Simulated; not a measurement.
Input (B3LYP-D3(BJ)/def2-TZVP):

Input:
```yaml
crystal:
  periodic: [false, false, false]
  atoms:
    - {symbol: Zn, position_ang: [-0.02136157, -0.03343786, -0.01695989]}
    - {symbol: H, position_ang: [0.25727176, -1.48114075, 0.06402001]}
    - {symbol: H, position_ang: [-0.23046942, 1.43911764, -0.10521718]}
basis:
  gaussian:
    orbitals: def2-TZVP
hamiltonian:
  xc: b3lyp
  dispersion: d3bj
total_charge: -1
magnetization: {spin_polarized: true, initial_magnetization: 1}
relax: {f_tol: 0.002, max_steps: 150}
```

End of the output:

```
mean field -48452.61931029 eV, -1780.6009172883 hartree, gradient 7.0e-5 eV, S^2 0.751210; 0 other end points of the search recorded, 0 dependent functions left out
the calculation of the forces begins
reference -48452.61950510 eV, -1780.6009244473 hartree; 17, 16 occupied and 43, 44 virtual orbitals, 544 factors
relax step   8: F+E_penalty+E_count = -48452.65467905 eV  Δ(F+E_penalty+E_count) = -1.982e-5 eV  max|allowed force component| = 2.055e-4 eV/Å  Δτ_max = 0.0013 Å  (24 SCF iters, accepted)
integrals: 0.01 GiB planned
544 factors; integrals over basis functions are off by at most 7.8e-4 eV
mean field: 0.21 GiB planned
mean field -48452.61931029 eV, -1780.6009172883 hartree, gradient 7.0e-5 eV, S^2 0.751210; 3 other end points of the search recorded, 0 dependent functions left out
the calculation of the forces begins
reference -48452.61950510 eV, -1780.6009244473 hartree; 17, 16 occupied and 43, 44 virtual orbitals, 544 factors
Total energy: -48452.65487386 eV, -1780.6022242252 hartree
Atom 0 at    -0.502525    -0.106833     0.026386 Å, force    -0.000206     0.000017     0.000015 eV/Å
Atom 1 at     0.495658    -1.429683     0.041471 Å, force     0.000123    -0.000053    -0.000006 eV/Å
Atom 2 at     0.012307     1.461056    -0.126013 Å, force     0.000082     0.000037    -0.000009 eV/Å
Dipole moment:     0.035805     0.005794    -0.003249 e Å
```

The spin state was set by rule; other spins were not relaxed.
